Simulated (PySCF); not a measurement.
**Indirect couplings**

Geometry (Å), atoms numbered from 1 in this order:
```xyz
10

C    -1.052    0.640    0.019
C    -0.014   -0.425   -0.332
C     1.315   -0.149    0.277
Se    2.848   -0.026   -0.565
H    -1.184    0.734    1.108
H    -2.029    0.386   -0.418
H    -0.751    1.624   -0.370
H     0.091   -0.537   -1.421
H    -0.356   -1.402    0.064
H     1.303   -0.001    1.369
```

Couplings: B3LYP/pcJ-1 (pcSseg-1 on Se) (without the spin–dipole term) in PySCF 2.14, geometry PBE0-D3(BJ)/def2-SVP; gas phase, one conformer, non-relativistic. Couplings are averaged over pairs made equivalent by symmetry, fast rotation or ring inversion, so a value needn't be that of the named pair in this geometry, while other rotamers aren't included; one pair stands for each set, and the list holds those of at least 1.5 Hz over up to four bonds.

Isotopes: 13C, 1H.

```json
{"pair": "C1, C2", "bonds": "1", "J (Hz)": "35.2"}
{"pair": "C1, H5", "bonds": "1", "J (Hz)": "135.2"}
{"pair": "C2, C3", "bonds": "1", "J (Hz)": "?"}
{"pair": "C2, H8", "bonds": "1", "J (Hz)": "136.0"}
{"pair": "C3, H10", "bonds": "1", "J (Hz)": "?"}
{"pair": "C1, C3", "bonds": "2", "J (Hz)": "-4.0"}
{"pair": "C1, H8", "bonds": "2", "J (Hz)": "?"}
{"pair": "C2, H5", "bonds": "2", "J (Hz)": "-3.2"}
{"pair": "C2, H10", "bonds": "2", "J (Hz)": "?"}
{"pair": "C3, H8", "bonds": "2", "J (Hz)": "-8.5"}
{"pair": "H5, H6", "bonds": "2", "J (Hz)": "-13.9"}
{"pair": "H8, H9", "bonds": "2", "J (Hz)": "?"}
{"pair": "C1, H10", "bonds": "3", "J (Hz)": "4.3"}
{"pair": "C3, H5", "bonds": "3", "J (Hz)": "7.0"}
{"pair": "H5, H8", "bonds": "3", "J (Hz)": "8.7"}
{"pair": "H8, H10", "bonds": "3", "J (Hz)": "9.9"}
```

Question: Estimate the withheld couplings, with signs.

Answer: 
- 1J(C2,C3) = 40.0 Hz (bond length 1.488 Å)
- 1J(C3,H10) = 171.6 Hz (bond length 1.102 Å, sp2 carbon)
- 2J(C1,H8) = -5.6 Hz (mean over equivalent pairs that range from -9.1 to -2.0 Hz in this conformer)
- 2J(C2,H10) = 7.5 Hz (angle at C3 115°)
- 2J(H8,H9) = -15.4 Hz (angle at C2 107°)

Relativistic effects of the heavier atoms present are left out.

The PySCF run behind this (10 atoms in its input) took 20 s on one thread (processor not recorded).
